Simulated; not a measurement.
PBE against PBE0 for [H5O7Si2]−. Each level is taken at its own relaxed geometries (where no basis is named, def2-SVPD; DFT functionals carry a dispersion term only where D3 is named).

The structure compared is the lowest at PBE0 among those that both levels reach and that pass the checks made (modes over 15 cm⁻¹, clear bonding, no singlet with degenerate open orbitals and, where defined, T1 under 0.022 for singlets or 0.03 for open shells and <S²> within 0.1 of the pure value). Its geometry at PBE0:

```xyz
14

O     -1.3725     0.7590     1.1904
Si    -1.3786    -0.4509     0.1576
O     -2.5789    -0.4205    -1.0257
O     -1.5716    -1.9803     0.8460
O      0.0920    -0.5360    -0.6778
Si     1.4329     0.3498    -0.2925
O      1.0529     1.4271     0.8782
O      2.6571    -0.7247     0.0827
O      2.0759     1.1612    -1.6057
H     -2.7612     0.4783    -1.3067
H     -1.7886    -1.8753     1.7750
H      0.0546     1.2734     1.1332
H      2.3144    -1.5318     0.4728
H      1.7718     2.0710    -1.6275
```
Charge -1, spin multiplicity 1.

```tsv
quantity	PBE	r2SCAN	PBE0	PBE − PBE0
shortest O–H bond of the singlet (Å)	0.970	0.962	0.959	+0.011
longest O–H bond of the singlet (Å)	1.084	1.061	1.042	+0.042
shortest O–Si bond of the singlet (Å)	1.612	1.595	1.591	+0.021
longest O–Si bond of the singlet (Å)	1.716	1.699	1.693	+0.023
highest mode of the singlet (cm⁻¹)	3789	3898	3951	-162
harmonic zero-point energy of the singlet (kcal/mol)	48.37	50.07	50.76	-2.39
```

Singlets are unrestricted at PBE, r2SCAN, PBE0. Only some starts were tried; other isomers or loose complexes may lie lower. Multiplicity 3 is left out (unconverged or unlike at the two levels, or too high above the lowest end found). Modes are matched by rank, not by symmetry. 

PBE0 is itself an approximate functional, so these are differences between two approximations. Differences are taken before rounding.
Bonds are judged by distance (1.2 times the sum of covalent radii, 1.32 for bridging hydrogen, 1.5 where pieces are held stiffly; atoms across a flat four-ring of two O, N, S or halogen bridges, and doubly bridged s-block atoms, are not joined).
